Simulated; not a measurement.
Q: Charge is removed step by step from the 6d down level of neutral copernicium, starting from [Rn] 5f14 6d(up 5, down 5) 7s2. Calculated with a radial shooting solver on a logarithmic mesh with Libxc functionals: scalar-relativistic Kohn-Sham, r2SCAN, spin-polarised, spherical densities, finite nucleus; meta-GGA in the generalised Kohn-Sham scheme; Fermi nuclear charge, rms radius 6.07 fm (estimated from 0.836 A^(1/3) + 0.57 fm). At the starting occupation the eigenvalue is -8.407 eV. Estimate the energy to remove one whole electron from this level, the eigenvalue at the end, and how far E(n) bends from a straight line.

A: Delta-SCF 13.365 eV; final eigenvalue -18.517 eV; the deviation from the straight line is -1.264 eV at 0.5 electron removed, the largest on the grid computed. Slater's transition state (half an electron removed) gives 13.319 eV. Integrating minus the eigenvalue over the occupation (Janak's theorem) gives 13.366 eV. In this scalar-relativistic scheme the density is built from large components alone, so the theorem holds only approximately. The mean slope of the eigenvalue, de/dn, is 10.1 eV per electron.

Cost: 9 timed runs behind this needed 0.18 to 0.19 s of wall time each (median 0.18 s), on one thread (processor not recorded).
